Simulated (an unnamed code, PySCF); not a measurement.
Gas-phase reaction (SMILES): CO[Si](F)(F)OC [difluoro(dimethoxy)silane] + 6 [H][H] (H2) -> 2 C (CH4) + 2 F (HF) + 2 O (H2O) + [SiH4] (SiH4); energy of full hydrogenation.

Each molecule is optimised on its own at B3LYP-D3(BJ)/def2-TZVP (unnamed code), one conformer each, not searched for the lowest. Cores are frozen in the correlated levels unless marked. Spin-orbit coupling is left out. No relativistic terms. Basis-set limits of correlation are two-point, X^-3; Hartree-Fock from the larger set. The bracket is a focal-point correction in the basis named. Thermal terms are rigid-rotor harmonic-oscillator values from B3LYP-D3(BJ) frequencies (unnamed code or PySCF) at 298.15 K and 1 atm. 1 Eh = 627.5095 kcal/mol.

```tsv
species	E, RI-MP2/CBS(cc-pV(T+d)Z,cc-pV(Q+d)Z)+[CCSD(T)-MP2]/cc-pV(T+d)Z (unnamed code) (Eh)	E, PBE/def2-TZVPD (unnamed code) (Eh)	H - E (Eh)	G - E (Eh)
CO[Si](F)(F)OC	-718.94104	-719.25849	0.10233	0.05636
[H][H] (H2)	-1.17529	-1.16589	0.01336	-0.00144
C (CH4)	-40.46125	-40.46301	0.04840	0.02728
F (HF)	-100.39237	-100.39521	0.01259	-0.00713
O (H2O)	-76.37659	-76.38111	0.02495	0.00353
[SiH4] (SiH4)	-291.46100	-291.72111	0.03520	0.01198
```

**Question.** Work out ΔE and ΔH, ΔG, ΔS and the equilibrium constant at 298.15 K at the first level, then ΔH at the second.

**Answer.** 
1. ΔE = [2×(-40.46125) + 2×(-100.39237) + 2×(-76.37659) + (-291.46100)] - [(-718.94104) + 6×(-1.17529)] = 0.07136 Eh = 44.8 kcal/mol at RI-MP2/CBS(cc-pV(T+d)Z,cc-pV(Q+d)Z)+[CCSD(T)-MP2]/cc-pV(T+d)Z.
2. The terms H - E add up to 0.02459 Eh, so ΔH = (0.07136 + (0.02459))×627.5095 = 60.2 kcal/mol.
3. The terms G - E add up to 0.01162 Eh, so ΔG = 52.1 kcal/mol, and ΔS = (0.02459 - (0.01162))×627509.5/298.15 = 27.3 cal/(mol K).
4. log10 K = -ΔG/(RT ln 10) = -38.2, with RT ln 10 = 1.3642 kcal/mol.
5. With ΔH and ΔS taken as constant, ΔG changes sign near ΔH/ΔS = 2210 K, a rough figure that leaves out heat capacities.
6. At PBE/def2-TZVPD the same steps give ΔE = 33.9 and ΔH = 49.4 kcal/mol, a shift of -10.8 from the first level.
7. These values are not checked against measurement here, since the tables used lack a sound gas-phase enthalpy of formation for at least one species.
